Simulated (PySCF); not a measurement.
Worked example: entropy of an ideal gas

Al(H)2(OH)(OH2) (AlH5O2), SMILES O.[OH][AlH2] (of its parts, which are bonded in the computed structure), neutral, multiplicity 1.

Geometry: r2SCAN-D4/def2-TZVP.

r2SCAN-D4/def2-TZVP (PySCF) gives the harmonic wavenumbers 165, 227, 286, 394, 406, 474, 634, 654, 681, 729, 774, 834, 1599, 1874, 1900, 3613, 3811, 3917 cm⁻¹ and the rotational temperatures 0.6334, 0.3657, 0.2544 K. The molar mass is 64.02 g/mol, the symmetry number 1, the spin multiplicity 1.

**Question.** Work out the entropy at 298.15 K and 1 atm in the rigid-rotor, harmonic-oscillator model.

**Answer.** 
Translation (Sackur–Tetrode at 1 atm): S = R[1.5 ln M + 2.5 ln T − 1.16487] = 160.6 J/(mol K).
Rotation: q = (√π/σ) T^1.5/√(θA θB θC) = 37600, S = R[ln q + 3/2] = 100.1 J/(mol K).
Vibration: with u = 1.4388 ν/T, each mode gives R[u/(e^u − 1) − ln(1 − e^−u)]:
```
ν (cm⁻¹)  modes     u  S (J/(mol K))
--------  -----  ----  -------------
165           1  0.80          10.43
227           1  1.10           7.96
286           1  1.38           6.27
394           1  1.90           4.12
406           1  1.96           3.94
474           1  2.29           3.04
634           1  3.06           1.65
654           1  3.16           1.53
681           1  3.29           1.38
729           1  3.52           1.14
774           1  3.74           0.96
834           1  4.02           0.76
1599          1  7.72           0.03
1874          1  9.04           0.01
1900          1  9.17           0.01
```
The stiffer modes add less than 0.005 each. Sum 43.2 J/(mol K).
Spin: R ln 1 = 0.0 J/(mol K).
Total 303.9 J/(mol K); the program's own thermochemistry gives 303.9. Translation makes up 53 % and vibration 14 %. Anharmonicity, hindered rotation and orbital degeneracy are left out.
